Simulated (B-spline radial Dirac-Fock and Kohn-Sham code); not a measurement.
**Kohn-Sham estimates against Dirac-Fock for the levels of Cn**

System: the free copernicium atom in the configuration [Rn] 5f14 6d10 7s2 (predicted ground configuration).

The density-functional columns are spherical, spin-unpolarised Dirac-Kohn-Sham results without Breit or QED terms: −ε is minus the orbital energy of the initial state and ΔSCF the difference of two total energies, and "half-occupied" is minus the orbital energy with half an electron removed (Slater transition state). The reference in the last column comes from ΔSCF Dirac-Fock with Breit, self-energy and vacuum polarisation, finite nucleus, configuration average. All numbers are from a radial B-spline solver, in eV; a selection of levels is shown. The Kohn-Sham columns are given as differences from the reference. For the 1s level of heavy atoms much of the gap between ΔSCF and the reference is the Breit and QED part, -1515.0 eV here; for other levels the error of the functional can be larger.

| level | PBE ΔSCF − DF | PBE0 −ε − DF | LDA ΔSCF − DF | LDA half-occupied − DF | Dirac-Fock |
| --- | --- | --- | --- | --- | --- |
| K (1s) | +1696.7 | +843.5 | +1555.4 | +1557.3 | 190759.3 |
| L1 (2s) | +84.4 | -21.9 | +58.7 | +58.5 | 38998.2 |
| L2 (2p1/2) | +295.4 | +78.8 | +280.1 | +279.9 | 37910.9 |
| L3 (2p3/2) | +39.1 | -68.3 | +36.2 | +36.0 | 27215.7 |
| M1 (3s) | -68.8 | -74.6 | -75.7 | -75.8 | 10534.7 |
| M2 (3p1/2) | -24.1 | -45.5 | -27.7 | -27.8 | 10017.2 |
| M3 (3p3/2) | -59.4 | -68.2 | -60.0 | -60.1 | 7415.6 |
| M4 (3d3/2) | -20.0 | -48.5 | -19.8 | -19.9 | 6625.0 |
| M5 (3d5/2) | -31.4 | -55.3 | -31.1 | -31.2 | 6183.8 |
| N1 (4s) | -58.4 | -53.4 | -61.1 | -61.2 | 3047.5 |
| N2 (4p1/2) | -43.5 | -42.5 | -44.7 | -44.8 | 2796.2 |
| N3 (4p3/2) | -48.2 | -45.5 | -48.8 | -48.9 | 2050.5 |
| N4 (4d3/2) | -31.0 | -33.6 | -31.0 | -31.1 | 1663.0 |
| N5 (4d5/2) | -31.8 | -34.0 | -31.7 | -31.8 | 1542.2 |
| N6 (4f5/2) | -6.9 | -17.1 | -6.4 | -6.5 | 1032.5 |
| N7 (4f7/2) | -8.2 | -18.0 | -7.7 | -7.8 | 997.9 |
| O1 (5s) | -26.0 | -24.6 | -25.8 | -25.9 | 801.2 |
| O2 (5p1/2) | -19.3 | -19.5 | -18.7 | -18.8 | 688.1 |
| O3 (5p3/2) | -23.9 | -22.8 | -24.3 | -24.4 | 478.1 |
| O4 (5d3/2) | -13.8 | -15.2 | -13.8 | -13.9 | 312.1 |
| O5 (5d5/2) | -14.0 | -15.3 | -14.1 | -14.2 | 281.8 |
| O6 (5f5/2) | +1.0 | -3.7 | +1.2 | +1.1 | 82.95 |
| O7 (5f7/2) | +0.8 | -3.8 | +1.0 | +0.9 | 76.71 |
| P1 (6s) | -7.2 | -9.0 | -6.6 | -6.7 | 148.7 |
| P2 (6p1/2) | -3.8 | -6.4 | -3.1 | -3.2 | 106.9 |
| P3 (6p3/2) | -4.0 | -6.5 | -3.7 | -3.8 | 62.55 |
| P4 (6d3/2) | +2.0 | -1.7 | +2.3 | +2.2 | 13.36 |
| P5 (6d5/2) | +1.5 | -2.0 | +1.7 | +1.7 | 10.49 |
| Q1 (7s) | +1.9 | -1.3 | +2.2 | +2.1 | 11.57 |

Values without a named source are computed, but for edge energies of neutral atoms, which are taken from tables.
